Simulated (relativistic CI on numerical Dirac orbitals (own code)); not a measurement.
# Inner-shell lines of Tc²³⁺

These numbers are calculated, not measured: Dirac-Coulomb-Breit CI, separate exchange-only KLI orbitals for each configuration, a model potential for QED, unscaled Slater integrals (own radial code, finite nucleus).

Configuration list (outside the closed core 1s2 2s2 3s2 3p6): 2p⁶3d², 2p⁵3d³, 2p⁵3d²4s, 2p⁵3d²4d. Levels of other configurations are missing.

The table holds the strongest lines. The upper levels have an inner-shell vacancy. Auger decay, open to those above the ionisation limit, is not computed, and radiative decays to configurations outside the model are missing too. Absolute energies can be off by a few tenths of a per cent, so close lines can change order. LS names give the leading component, which can be well under half, for lower levels too. Brackets number the levels in order of energy.

| λ (Å) | Upper | Lower | A (s⁻¹) | gA (s⁻¹) |
| --- | --- | --- | --- | --- |
| 4.88431 | 2p⁵3d³ ³F°4 [48] | 2p⁶3d² ³F3 [2] | 4.90e+13 | 4.41e+14 |
| 4.88422 | 2p⁵3d³ ³G°5 [54] | 2p⁶3d² ³F4 [3] | 3.47e+13 | 3.82e+14 |
| 4.87615 | 2p⁵3d³ ¹P°1 [81] | 2p⁶3d² ¹S0 [9] | 1.18e+14 | 3.53e+14 |
| 4.87306 | 2p⁵3d³ ³F°4 [62] | 2p⁶3d² ³F4 [3] | 8.52e+13 | 7.67e+14 |
| 4.87149 | 2p⁵3d³ ¹H°5 [64] | 2p⁶3d² ³F4 [3] | 4.48e+13 | 4.93e+14 |
| 4.87111 | 2p⁵3d³ ³G°3 [53] | 2p⁶3d² ³F2 [1] | 8.09e+13 | 5.66e+14 |
| 4.86809 | 2p⁵3d³ ¹G°4 [73] | 2p⁶3d² ¹G4 [7] | 1.83e+14 | 1.65e+15 |
| 4.86665 | 2p⁵3d³ ³D°3 [78] | 2p⁶3d² ³P2 [8] | 5.16e+13 | 3.61e+14 |
| 4.86608 | 2p⁵3d³ ³D°2 [70] | 2p⁶3d² ¹D2 [5] | 1.14e+14 | 5.68e+14 |
| 4.86042 | 2p⁵3d³ ¹P°1 [79] | 2p⁶3d² ³P2 [8] | 1.33e+14 | 4.00e+14 |
| 4.85847 | 2p⁵3d³ ³D°3 [72] | 2p⁶3d² ³F4 [3] | 8.86e+13 | 6.20e+14 |
| 4.8535 | 2p⁵3d³ ¹F°3 [80] | 2p⁶3d² ¹G4 [7] | 1.34e+14 | 9.41e+14 |
| 4.85204 | 2p⁵3d³ ³D°3 [72] | 2p⁶3d² ³F3 [2] | 5.14e+13 | 3.60e+14 |
| 4.67634 | 2p⁵3d³ ³G°5 [109] | 2p⁶3d² ¹G4 [7] | 5.14e+13 | 5.66e+14 |
| 4.67149 | 2p⁵3d³ ¹G°4 [113] | 2p⁶3d² ¹G4 [7] | 1.14e+14 | 1.03e+15 |
| 4.67022 | 2p⁵3d³ ³D°2 [99] | 2p⁶3d² ³F3 [2] | 7.66e+13 | 3.83e+14 |
| 4.66953 | 2p⁵3d³ ³D°3 [103] | 2p⁶3d² ³F4 [3] | 1.13e+14 | 7.92e+14 |
| 4.66802 | 2p⁵3d³ ³F°4 [106] | 2p⁶3d² ³F4 [3] | 8.05e+13 | 7.24e+14 |
| 4.66363 | 2p⁵3d³ ³D°3 [115] | 2p⁶3d² ³P2 [8] | 5.21e+13 | 3.65e+14 |
| 4.66269 | 2p⁵3d³ ³G°5 [109] | 2p⁶3d² ³F4 [3] | 4.49e+13 | 4.94e+14 |

Time and hardware: the run behind this took 1.8 s of wall time on one thread (processor not recorded).
